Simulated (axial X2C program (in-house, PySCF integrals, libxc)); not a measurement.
## Worked dissociation energy of FlH: PBE0, with spin–orbit coupling

Computed with an in-house relativistic program for diatomic molecules. Two-component (2c) means X2C with spin–orbit coupling and atomic mean-field two-electron Coulomb and Gaunt terms. Basis: Fl dyall-cv3z [14s16p11d8f1g], H dyall-v3z [6s2p1d] (cores contracted in-house); Gaussian nuclei, density fitting, unrestricted open shells. Masses: Fl 289 u (mass number), H 1.008 u.

Molecular state: Ω = 1/2 (⟨Sz⟩ = 0.00, ⟨Lz⟩ = 0.50 at PBE0).

| Quantity | Value |
| --- | --- |
| E(Fl) (2M_J = 0) | -49640.788896 hartree |
| E(H) (2M_J = 1) | -0.501324 hartree |
| E(FlH) at Re | -49641.297191 hartree |
| ωe | 807.0 cm⁻¹ |
| ωexe | 77.2 cm⁻¹ |

**Question.** Work out De and D0.

**Answer.** De = -49640.788896 + (-0.501324) − (-49641.297191) = 0.00697 hartree = 0.190 eV. The zero-point energy is ωe/2 − ωexe/4 = 384 cm⁻¹ = 0.048 eV, so D0 = 0.142 eV.

The state is one determinant whose occupation by symmetry is held fixed; it was picked as the lowest of a PBE0 search that is not exhaustive. Dissociation energies refer to the lowest single-determinant-based atoms at the same level and basis. Density functionals use the spin component along the axis (collinear). The functionals have no current-density term, which raises determinants with orbital currents, atoms included.

The levels of this run spread widely (ωe from 535 to 807 cm⁻¹), so these constants depend on the method.

Each atomic determinant is the lowest at this level and need not be a pure J level. Totals compare only within one Hamiltonian and basis.

Timing: the calculation behind this (2 atoms in its input) needed 10 s on one thread of Intel Xeon at 2.3 GHz. The host was shared with other jobs, which can slow a run.
